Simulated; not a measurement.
A set of 12 reactions (group exchange), with CCSD(T)/CBS values in kJ/mol:

| reaction | ΔE |
| --- | --- |
| `C[CH2][Al]([SH])[O]C` + `N[SiH]` → `CC[Si]N` + `C[O][AlH][SH]` | -0.9 |
| `CC[SiH](O)F` + CH₄ → `CC[SiH](C)F` + H₂O | 110.0 |
| `N#Cc1ccccn1` + `N#[C][SnH3]` → `N#[C][SnH2][C]#N` + `c1ccncc1` | -29.3 |
| `[SiH3]C1([SiH3])[SiH2]S1` + `C1=CC1` → `[SiH3]C1C=C1` + `[SiH3]C1[SiH2]S1` | 29.8 |
| `C[SiH2]C(F)S` + `BS[SiH2]C` → `BS[SiH2][SiH2]C` + `CC(F)S` | 13.4 |
| `OCC[SiH2]S` + `[OH][GeH3]` → `[OH][GeH2][SiH2]S` + `CCO` | -15.6 |
| `C[O][GeH2][I]` + `CCN` → `[CH3][GeH2][I]` + `COCN` | 32.3 |
| `CNC[SeH]` + `FC1C=N1` → `FC1([SeH])C=N1` + `CNC` | 8.9 |
| `ClC[SiH2][GaH2]` + `CBS` → `CB(S)CCl` + `[SiH3][GaH2]` | -6.3 |
| `CCS(C)(=O)=O` + `CCCCCCC` → `CCCCCC(C)C` + `CS(C)(=O)=O` | -1.8 |
| `CC[Te][SiH3]` + `COCN` → `NCOC[SiH3]` + `CC[TeH]` | 82.1 |
| `FCOB[SiH3]` + `F[SiH3]` → `F[SiH2]B[SiH3]` + `OCF` | 142.8 |

Computed with an electronic-structure code on PBE0-D4/def2-TZVP structures; ΔE is electronic, products minus reactants. CCSD(T)/CBS adds triple-zeta CCSD(T) − MP2 to the extrapolated MP2 energy (def2 sets, frozen cores). This one scheme is used for every species. DFT in def2-TZVPP. B3LYP here is the variant with VWN-RPA as its local correlation; programs differ in this. def2 core potentials past Kr. For Ga, Ge, I, Se, Sn, Te outer-core shells are correlated without core-valence functions, which leaves a few kJ/mol of doubt a bond. Scalar relativity is left out up to krypton. Each species was taken in one conformer, which may not be the lowest. Close contacts that the SMILES don't draw, and that count in the energies: Ga···Cl 2.76 Å in `ClC[SiH2][GaH2]`.

(1) Give the mean, mean absolute and largest difference (level minus CCSD(T)/CBS, kJ/mol) for: PBE-D4, r2SCAN-D4, PBE0-D4, B3LYP-D4, ωB97X-V, B2PLYP, PBE, PBE0, B3LYP, HF/def2-TZVPP, MP2/def2-TZVPP, HF/def2-QZVPP, MP2/def2-QZVPP, CCSD/CBS(def2). (An estimate is asked.)

The largest T1 diagnostic in the set is 0.015, for `N[SiH]` (customary mark 0.02).

CCSD(T)/CBS is a level of theory with its own doubt, and the functionals carry their triple-zeta basis error, so these figures describe this set and don't rank the functionals.

Results:

(1) The program gave:
| level | mean | mean absolute | largest |
| --- | --- | --- | --- |
| PBE-D4 | -2.4 | 6.7 | 21.2 |
| r2SCAN-D4 | 0.2 | 3.9 | 18.0 |
| PBE0-D4 | -1.5 | 5.4 | 18.2 |
| B3LYP-D4 | 0.7 | 3.7 | 15.1 |
| ωB97X-V | -0.4 | 2.9 | 8.6 |
| B2PLYP | 1.3 | 3.7 | 9.0 |
| PBE | -2.9 | 7.2 | 20.0 |
| PBE0 | -2.0 | 5.8 | 17.0 |
| B3LYP | -0.1 | 5.5 | 13.3 |
| HF/def2-TZVPP | 2.3 | 5.9 | 19.0 |
| MP2/def2-TZVPP | 2.8 | 3.5 | 9.1 |
| HF/def2-QZVPP | 2.5 | 6.1 | 19.2 |
| MP2/def2-QZVPP | 2.7 | 3.5 | 7.7 |
| CCSD/CBS(def2) | -0.2 | 1.1 | -1.8 |

Wall times of runs on species here (3 to 26 atoms): PBE-D4/def2-TZVPP single point (47 runs), 0.25 to 7 s each on 2 to 6 threads, plus one NVIDIA H100 GPU for 5 of the runs; B3LYP-D4/def2-TZVPP single point (47 runs), 0.25 to 16 s each on 2 to 6 threads, plus one NVIDIA H100 GPU for 5 of the runs; CCSD(T)/def2-QZVPP single point (6 runs), 1.4 to 47 s each on 2 to 4 threads, plus one NVIDIA H100 GPU for one of the runs; PBE0-D4/def2-TZVP vibrational analysis (35 runs), 0.8 s to 6.6 min each on 2 to 4 threads, plus one NVIDIA H100 GPU for 2 of the runs. They ran on various AMD EPYC, Arm Neoverse and Intel Xeon processors (where recorded). Some hosts and some GPUs were shared, so the times are rough. The program was a development build.
